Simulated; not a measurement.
Values are calculated unless marked as measured or tabulated.
Question: Coulomb parameter of the 5d shell of the osmium ion Os2+ in the model configuration [Xe] 4f14 5d5 6p1, as a second difference U = [E(n + 0.25) + E(n - 0.25) - 2 E(n)] / (0.25)^2 with all orbitals relaxed. "Bare": the charge of the atom changes with n. "Screened": the 6p shell takes up the change at fixed total charge, which measures U(5d,5d) + U(6p,6p) - 2 U(5d,6p). Level of theory: Dirac Kohn-Sham, PBE, spin-unpolarised, spherical densities, point nucleus; open shells are shared between the two j in proportion to 2j + 1 (a radial shooting solver on a logarithmic mesh with Libxc functionals). Estimate both.

Answer: U(bare) = 11.675 eV, U(screened by 6p) = 2.030 eV.

Cost: 5 timed runs behind this took 0.21 to 0.22 s of wall time each (median 0.21 s), on one thread (processor not recorded).
